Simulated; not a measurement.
The mean radii <r> (bohr) of the occupied orbitals of an atom or ion are listed with their occupations. Calculated with a radial shooting solver on a logarithmic mesh with Libxc functionals: Dirac Kohn-Sham, PBE, spin-unpolarised, spherical densities, finite nucleus; Fermi nuclear charge, rms radius of each element as measured or else 0.836 A^(1/3) + 0.57 fm.

orbital      occ.      <r>
1s1/2           2  0.01281
2s1/2           2  0.05290
2p1/2           2  0.04254
2p3/2           4  0.05333
3s1/2           2   0.1380
3p1/2           2   0.1292
3p3/2           4   0.1486
3d3/2           4   0.1278
3d5/2           6   0.1334
4s1/2           2   0.2987
4p1/2           2   0.2961
4p3/2           4   0.3337
4d3/2           4   0.3287
4d5/2           6   0.3397
4f5/2           6   0.3250
4f7/2           8   0.3303
5s1/2           2   0.6142
5p1/2           2   0.6352
5p3/2           4   0.7148
5d3/2           4   0.7896
5d5/2           6   0.8172
6s1/2           2    1.347
6p1/2           2    1.497
6p3/2           4    1.745
5f5/2           3    1.205
5f7/2           4    1.243
7s1/2           2    3.665
7p1/2    0.333333    4.740
7p3/2    0.666667    5.636

Name the element and its charge. Open shells, if any, are shared by 2j + 1.

Answer. Z = 96, curium, charge 0: Cm in [Rn] 5f7 7s2 7p1. The 1s radius gives Z: for a bare nucleus <r> = (2 gamma + 1)/(2Z) with gamma = sqrt(1 - (Z/c)^2), 0.01264 bohr for Z = 96, and screening makes it slightly larger (0.01281 here). The occupations add up to 96, and the charge is Z minus that.

The calculation behind this needed 0.23 s of wall time on one thread (processor not recorded).
